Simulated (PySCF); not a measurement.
Bonds: Ag1-C2 2.187 Å, Ag1-C4 2.184 Å, Ag1-C6 2.183 Å, C2-O3 1.119 Å, C4-O5 1.119 Å, C6-O7 1.119 Å.

Total charge +1.

Geometry: PBE0-D3(BJ)/def2-SVP; GIAO absolute shieldings from PySCF, gas phase, scalar relativity only through the core potential, averaged over equivalent atoms.

At wB97X-D/pcSseg-1 (def2-TZVP on Ag) (142 basis functions, 15 s wall time on 1 thread of an Arm Neoverse V1, shared host):
| atoms | σ (ppm) |
| --- | --- |
| C2/C4/C6 | 7.9 |
| O3/O5/O7 | -94.1 |

Problem. Estimate the result of repeating the calculation with PBE0/pcSseg-1 (def2-TZVP on Ag).

Solution. 
```json
{"atoms": "C2/C4/C6", "σ at PBE0/pcSseg-1 (def2-TZVP on Ag)": "8.1", "change": "+0.2"}
{"atoms": "O3/O5/O7", "σ at PBE0/pcSseg-1 (def2-TZVP on Ag)": "-93.0", "change": "+1.1"}
```

The largest change is at O3/O5/O7 (oxygen bonded to C). Cost: 142 basis functions, 11 s wall time on 1 thread of an Arm Neoverse V1, shared host.

Ag is described by an effective core potential, so it has no shielding of its own here; spin–orbit effects on the atoms bonded to it, which can be large, are absent, and the values of these neighbours are rough.
